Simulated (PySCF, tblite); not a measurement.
A set of runs on `C#CC#CCC=[N]` [radical]; the geometry of each is named by its level. Settings lines and outputs come from a driver script.

Compound: C6H4N (doublet state).
Bonds: C1–C2 (triple), C2–C3, C3–C4 (triple), C4–C5, C5–C6, C6–N7 (double). Hydrogens: H8 on C1; H9, H10 on C5; H11 on C6.

Step 1: GFN2-xTB geometry optimisation, gas phase (tblite 0.8.0) (from a force-field or distance-geometry start)
```json
{"job": {"kind": "relax", "xc": "GFN2-xTB", "basis": "xTB"}, "charge": 0, "multiplicity": 2}
```
```
step      E/eV     max force
  0    -475.92797    9.151
  1    -477.49811    3.590
  2    -477.56754    3.895
...
 42    -477.91901    0.022
 43    -477.91907    0.025
 44    -477.91915    0.027
 45    -477.91922    0.018
 46    -477.91924    0.007
```

Energy lowered by 45.9 kcal/mol over 46 steps; largest atomic force 0.007 eV/Å at the end. «max force» is the largest atomic force in eV/Å.

Step 2: GFN2-xTB harmonic vibrations, gas phase (tblite 0.8.0) (on the GFN2-xTB geometry)
```json
{"job": {"kind": "ir", "xc": "GFN2-xTB", "basis": "xTB"}, "charge": 0, "multiplicity": 2}
```
```
(table of modes left out)
```

27 modes from 53 to 3404 cm⁻¹ (unscaled, harmonic); zero-point energy 45.0 kcal/mol; all wavenumbers are real at this level.

Step 3: UKS B3LYP, pcH-1 on C H N, non-relativistic, mean-field spin-orbit, GIAO (PySCF 2.14.0) (on the GFN2-xTB geometry)
```json
{"job": {"kind": "epr", "basis": "pcH-1"}, "charge": 0, "multiplicity": 2}
```
```
...
E = -285.61729637 Eh   <S^2> = 0.7586 (exact 0.7500)
g shifts (ppm)      1          2          3
  rmc          -210       -210       -210
  gc             54         -3         -4
  oz_so        -704        148       2638
  total        -860        -65       2424
hyperfine (MHz)  atom isotope    a_iso     a_fc   dipolar eigenvalues
    0   13C       1.83       1.83     -1.68     -1.09      2.78
    1   13C      -3.09      -3.09     -1.19     -0.07      1.26
    2   13C       4.02       4.02     -2.50     -2.13      4.63
    3   13C      -8.85      -8.85     -3.10     -0.02      3.11
    4   13C     121.22     121.22    -11.72    -10.71     22.43
    5   13C     -71.07     -71.07    -16.56     -1.15     17.71
    6   14N      21.26      21.26    -45.39    -35.67     81.06
    7    1H      -1.66      -1.66     -0.89     -0.26      1.15
    8    1H     -10.04     -10.04     -8.31     -1.67      9.98
    9    1H      -9.81      -9.81     -5.40     -2.57      7.97
   10    1H     237.87     237.87     -5.40     -2.82      8.22
```

⟨S²⟩ 0.759; g_iso 2.0028. rmc, gc and oz_so are the mass-correction, gauge-correction and orbital-Zeeman/spin–orbit parts of the g shift along its three principal axes; a_iso is the isotropic hyperfine coupling and a_fc its Fermi-contact part. The log counts atoms from 0, this text from 1.

On Arm Neoverse V2, one thread, no GPU (shared host), this took 31 s (with the writing of density and orbital grids) and 0.80 GiB of memory at its peak.

Geometry of the electronic-property runs (GFN2-xTB):
```
atom  x, y, z in Å
C1     3.6747    0.0184   -0.2148
C2     2.4729   -0.0701   -0.2353
C3     1.1199   -0.1640   -0.2514
C4    -0.0832   -0.2766   -0.3076
C5    -1.5139   -0.3474   -0.3003
C6    -2.0741    0.5017    0.8619
N7    -2.8589    1.4192    0.7387
H8     4.7197    0.0991   -0.1979
H9    -1.9255    0.0325   -1.2381
H10   -1.8506   -1.3759   -0.1389
H11   -1.6755    0.1659    1.8276
```

 (This holds for the electronic-property runs.)

One conformer stands for the species.
